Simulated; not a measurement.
Results of a calculation; reference values are marked as such.
Rg, 111 electrons, occupied as [Rn] 5f14 6d8.5 7s1 7p1.5 (fractional occupations, a model configuration).

Code: a radial shooting solver on a logarithmic mesh with Libxc functionals. Model: scalar-relativistic Kohn-Sham, PBE, spin-unpolarised, spherical densities, finite nucleus; Fermi nuclear charge, rms radius 6.05 fm (estimated from 0.836 A^(1/3) + 0.57 fm).

Energy parts (hartree):
| part | energy |
|---|---|
| total | -45780.7555 |
| kinetic | 60104.7788 |
| electron-nucleus | -121562.6892 |
| Hartree | 16347.7491 |
| exchange-correlation | -670.5941 |

Orbitals (lengths in bohr, moments of r in powers of bohr):
orbital  occ.  eigenvalue (hartree)       <r>
1s          2             -6890.005  0.009982
2s          2             -1396.235   0.04190
2p          6             -1056.129   0.04205
3s          2             -373.1605    0.1093
3p          6             -282.2983    0.1187
3d         10             -225.9908    0.1095
4s          2             -105.9286    0.2332
4p          6             -76.51745    0.2612
4d         10             -55.08716    0.2697
4f         14             -35.03679    0.2564
5s          2             -27.16108    0.4614
5p          6             -17.41089    0.5331
5d         10              -9.65342    0.6026
5f         14              -2.55144    0.7294
6s          2              -4.85443    0.9499
6p          6              -2.28344     1.193
6d        8.5              -0.41437     1.755
7s          1              -0.43681     2.427
7p        1.5              -0.09422     4.075

The highest occupied level is 7p at -2.564 eV. The electron density at the nucleus is 3.697e+07 e/bohr^3 (large components only).

Timing: the run behind this took 0.15 s (wall time) on one thread (processor not recorded).
